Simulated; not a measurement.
Results of a calculation; reference values are marked as such.
Task: Ionisation of Lr+, [Rn] 5f14 7s2, to Lr2+, [Rn] 5f14 7s1, under several functionals. Scalar-relativistic Kohn-Sham, spin-polarised, spherical densities, finite nucleus; open shells are filled with parallel spins first (spin-orbit coupling, left out, can overturn this in heavy ions); a radial shooting solver on a logarithmic mesh with Libxc functionals. Known Delta-SCF values: PBEsol 14.541 eV. What does HCTH/407 give, and what is its highest occupied eigenvalue?

Result: 14.946 eV by Delta-SCF; the 7s eigenvalue is -11.389 eV. NIST: 14.54 eV (theoretical).

Run times: 14 timed runs behind this took 0.34 to 0.41 s of wall time each (median 0.36 s), on one thread (processor not recorded).
